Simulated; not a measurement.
Reaction: RbCl (SMILES [Rb][Cl]) → RbCl+ (parent SMILES [Cl][Rb], doublet) + e-
Each species at its own B3LYP-D3(BJ)/def2-TZVP minimum.

Quantity: adiabatic ionisation energy (electronic), in eV. Open shells are spin-unrestricted; no spin-orbit coupling. Correlated methods leave the cores frozen (noble-gas shells, and filled d and f shells in the p block). Past Kr the def2 sets carry scalar-relativistic core potentials. CBS(X,Y): correlation extrapolated as X^-3, Hartree-Fock from the larger set. A bracket is a step between two methods taken in the basis named. The spin of ClRb+ (parent SMILES [Cl][Rb], doublet) was assumed, and the state is the lowest solution found for it.

CCSD(T)/CBS(def2-TZVPP,def2-QZVPP) + [CCSDT(Q) - CCSD(T)]/def2-QZVPP + [CCSDTQ - CCSDT(Q)]/def2-SVP gives 8.17 eV.

Question: How far off this value is PBE/def2-TZVPD, in which direction, and how far these levels: r2SCAN/def2-TZVPD, B3LYP/def2-TZVPD, PBE0/def2-TZVPD, wB97M-V/def2-TZVPD, B2PLYP/def2-TZVPD, CCSD(T)/CBS(def2-TZVPP,def2-QZVPP)?

Answer: PBE gives 8.31 eV, 0.14 eV above it. Differences of the others: r2SCAN/def2-TZVPD 0.09; B3LYP/def2-TZVPD 0.11; PBE0/def2-TZVPD 0.06; wB97M-V/def2-TZVPD 0.11; B2PLYP/def2-TZVPD -0.05; CCSD(T)/CBS(def2-TZVPP,def2-QZVPP) 0.01 eV.
